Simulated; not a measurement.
Species: Ac LXXXIV. Configuration: [He] 2s2 2p2.

Method: non-relativistic Kohn-Sham, TPSS, spin-polarised, spherical densities, point nucleus; open shells are filled with parallel spins first (spin-orbit coupling, left out, can overturn this in heavy ions); meta-GGA in the generalised Kohn-Sham scheme; relativity is left out, which matters for an element this heavy; computed with a radial shooting solver on a logarithmic mesh with Libxc functionals.

Energy parts (hartree):
part                       energy
total                 -11594.5393
kinetic                11594.3475
electron-nucleus      -23472.7593
Hartree                  381.4903
exchange-correlation     -97.6179

Orbitals (lengths in bohr, moments of r in powers of bohr; r(90%) holds 90 % of the orbital's charge):
| orbital | occ. | eigenvalue (hartree) | r(90%) | <1/r> |
|---|---|---|---|---|
| 1s up | 1 | -3810.188 | 0.0301 | 88.57 |
| 1s down | 1 | -3808.326 | 0.0301 | 88.61 |
| 2s up | 1 | -912.1188 | 0.105 | 21.68 |
| 2s down | 1 | -909.1846 | 0.105 | 21.63 |
| 2p up | 2 | -901.9559 | 0.0928 | 21.62 |
| 2p down | 0 | -898.0473 | 0.0930 | 21.59 |

The highest occupied level is 2p up at -24543 eV. For comparison, the ionisation energy in NIST's Atomic Spectra Database is 28610 eV (theoretical). In exact Kohn-Sham theory the highest level is minus the ionisation energy, but local and semilocal functionals leave it too shallow, through self-interaction and a potential that decays too fast; potentials with the right tail come closer. Summed over all electrons, <r^2> = 0.01997 bohr^2, which gives a Langevin (diamagnetic) susceptibility term of -0.0158 x 10^-6 cm^3/mol. The electron density at the nucleus is 4.977e+05 e/bohr^3. The spin density at the nucleus is 25.4 e/bohr^3 (1s -140.1, 2s 165.5).

Run time: the run behind this took 0.05 s of wall time on one thread (processor not recorded).
